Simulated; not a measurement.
Am LV, 41 electrons, occupied as [Kr] 4d5.

Method: scalar-relativistic Kohn-Sham, SCAN, spin-polarised, spherical densities, finite nucleus; open shells are filled with parallel spins first (spin-orbit coupling, left out, can overturn this in heavy ions); meta-GGA in the generalised Kohn-Sham scheme; Fermi nuclear charge, rms radius 5.9048 fm; computed with a radial shooting solver on a logarithmic mesh with Libxc functionals.

Energy parts (Ry):
| part | energy |
|---|---|
| total | -56381.9054 |
| kinetic | 67940.0873 |
| electron-nucleus | -134502.8403 |
| Hartree | 10948.2002 |
| exchange-correlation | -767.3525 |

Orbitals (lengths in bohr, moments of r in powers of bohr; r(max) is where P^2 peaks):
1s up: occ. 1; eigenvalue (Ry) -9437.930; r(max) 0.007661; <r^4> 1.651e-07
1s down: occ. 1; eigenvalue (Ry) -9437.892; r(max) 0.007661; <r^4> 1.651e-07
2s up: occ. 1; eigenvalue (Ry) -1960.712; r(max) 0.04591; <r^4> 0.00002215
2s down: occ. 1; eigenvalue (Ry) -1960.251; r(max) 0.04591; <r^4> 0.00002215
2p up: occ. 3; eigenvalue (Ry) -1648.502; r(max) 0.03961; <r^4> 0.00002082
2p down: occ. 3; eigenvalue (Ry) -1648.033; r(max) 0.03960; <r^4> 0.00002082
3s up: occ. 1; eigenvalue (Ry) -652.7011; r(max) 0.1295; <r^4> 0.0007442
3s down: occ. 1; eigenvalue (Ry) -652.3929; r(max) 0.1296; <r^4> 0.0007422
3p up: occ. 3; eigenvalue (Ry) -565.6657; r(max) 0.1328; <r^4> 0.0008927
3p down: occ. 3; eigenvalue (Ry) -565.3045; r(max) 0.1329; <r^4> 0.0008888
3d up: occ. 5; eigenvalue (Ry) -495.4538; r(max) 0.1086; <r^4> 0.0006760
3d down: occ. 5; eigenvalue (Ry) -494.9040; r(max) 0.1088; <r^4> 0.0006736
4s up: occ. 1; eigenvalue (Ry) -299.6093; r(max) 0.2772; <r^4> 0.01114
4s down: occ. 1; eigenvalue (Ry) -297.6842; r(max) 0.2771; <r^4> 0.01119
4p up: occ. 3; eigenvalue (Ry) -267.9471; r(max) 0.2926; <r^4> 0.01401
4p down: occ. 3; eigenvalue (Ry) -266.0785; r(max) 0.2925; <r^4> 0.01409
4d up: occ. 5; eigenvalue (Ry) -239.8431; r(max) 0.2879; <r^4> 0.01450

The highest occupied level is 4d up at -3263.2 eV. The electron density at the nucleus is 8.747e+06 e/bohr^3 (large components only). Spin moment in Bohr magnetons: 5.

Empty levels of this run are not shown, since the potential may be unsettled where no density lies.

Run time: the calculation behind this took 0.17 s on one thread (processor not recorded).
